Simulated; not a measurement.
Ds, 110 electrons, occupied as [Rn] 5f14 6d9 7s1 (a chosen configuration; the ground configuration is not known).

All-electron calculation, scalar-relativistic Kohn-Sham, PBE, spin-polarised, spherical densities, point nucleus; open shells are filled with parallel spins first (spin-orbit coupling, left out, can overturn this in heavy ions). Program: a radial shooting solver on a logarithmic mesh with Libxc functionals.

Energy parts (Ry):
part                        energy
total                  -89603.3750
kinetic                118689.3951
electron-nucleus      -239033.5957
Hartree                 32062.9770
exchange-correlation    -1322.1514

Orbitals (lengths in bohr, moments of r in powers of bohr):
orbital  occ.  eigenvalue (Ry)       <r^4>      <r>      <r^2>   <1/r>
1s up       1        -13540.90   6.829e-08  0.01007  0.0001479   182.8
1s down     1        -13540.90   6.829e-08  0.01007  0.0001479   182.8
2s up       1        -2732.335   8.430e-06  0.04236   0.002160   42.98
2s down     1        -2732.332   8.430e-06  0.04236   0.002160   42.98
2p up       3        -2063.915  0.00001010  0.04256   0.002233   30.60
2p down     3        -2063.913  0.00001010  0.04256   0.002233   30.60
3s up       1        -727.6501   0.0003007   0.1106    0.01406   15.30
3s down     1        -727.6488   0.0003007   0.1106    0.01406   15.30
3p up       3        -549.2373   0.0004422   0.1202    0.01680   11.96
3p down     3        -549.2360   0.0004422   0.1202    0.01680   11.96
3d up       5        -439.8130   0.0003552   0.1107    0.01432   10.80
3d down     5        -439.8111   0.0003552   0.1107    0.01432   10.80
4s up       1        -205.1994    0.005648   0.2361    0.06297   6.673
4s down     1        -205.1970    0.005647   0.2361    0.06297   6.672
4p up       3        -147.5947    0.009138   0.2647    0.07956   5.423
4p down     3        -147.5923    0.009138   0.2647    0.07956   5.423
4d up       5        -105.9344     0.01113   0.2734    0.08582   4.857
4d down     5        -105.9317     0.01113   0.2734    0.08582   4.857
4f up       7        -66.65792     0.01027   0.2601    0.07805   4.502
4f down     7        -66.65530     0.01027   0.2601    0.07805   4.502
5s up       1        -51.84182     0.08325   0.4682     0.2451   3.143
5s down     1        -51.83657     0.08325   0.4682     0.2451   3.143
5p up       3        -32.85109      0.1528   0.5420     0.3295   2.566
5p down     3        -32.84621      0.1528   0.5420     0.3295   2.566
5d up       5        -17.84071      0.2674   0.6138     0.4267   2.186
5d down     5        -17.83542      0.2672   0.6137     0.4266   2.186
5f up       7         -4.08768      0.7569   0.7526     0.6622   1.728
5f down     7         -4.07814      0.7499   0.7516     0.6602   1.730
6s up       1         -8.78006       1.557   0.9710      1.051   1.405
6s down     1         -8.76219       1.548   0.9699      1.048   1.406
6p up       3         -3.88259       4.279    1.232      1.703   1.064
6p down     3         -3.84579       4.213    1.228      1.692   1.068
6d up       5         -0.44708       39.35    1.943      4.489  0.6716
6d down     4         -0.37935       41.44    1.945      4.526  0.6745
7s up       1         -0.62875       97.09    2.617      7.789  0.4849
7s down     0         -0.55308       106.8    2.658      8.078  0.4789

The highest occupied level is 6d down at -5.161 eV. The configuration is held as typed, so some empty levels lie below it. The density falls to 0.001 e/bohr^3 at r = 4.43 bohr. Summed over all electrons, <r^2> = 79.45 bohr^2, which gives a Langevin (diamagnetic) susceptibility term of -62.9 x 10^-6 cm^3/mol. Spin moment in Bohr magnetons: 2.

Time and hardware: the run behind this needed 0.44 s of wall time on one thread (processor not recorded).
